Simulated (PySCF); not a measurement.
# Ionisation energy of Hs(101+) by level of theory

Hs(101+) [He] 2s2 2p3 (4S) → Hs(102+) [He] 2s2 2p2 (3P), as a difference of total energies. Computed with PySCF 2.14 in an uncontracted even-tempered set (17 s from 110 bohr⁻², ratio 2.2; 14 p from 140 bohr⁻², ratio 2.2; 5 d from 500 bohr⁻², ratio 2.4; 5 f from 740 bohr⁻², ratio 2.4; 4 g from 1100 bohr⁻², ratio 2.4), with scalar relativity by spin-free X2C-1e. Correlated levels: nothing frozen; virtual orbitals above 40 to 60 times the deepest correlated orbital energy dropped. The calculations carry no spin-orbit coupling.

```
                 method  ionisation energy (eV)
                    UHF                 40108.6
                    LDA                 40094.2
                    PBE                 40099.7
                   PBE0                 40102.3
                 r2SCAN                 40110.6
                   BP86                 40102.9
                   MN15                 40120.0
    MP2 (all electrons)                 40109.6
SCS-MP2 (all electrons)                 40109.1
```

Spin-orbit coupling is strong in these open shells (close to jj coupling). The scalar numbers leave it out and a first-order estimate fails, so it can dominate the gap to the real levels.

For this ion Breit and QED terms and the two-electron picture change, all absent here, outweigh the differences among the correlated methods.

For comparison: 37500 ± 500 eV (theoretical estimate listed by NIST; NIST Atomic Spectra Database, ionization energies).
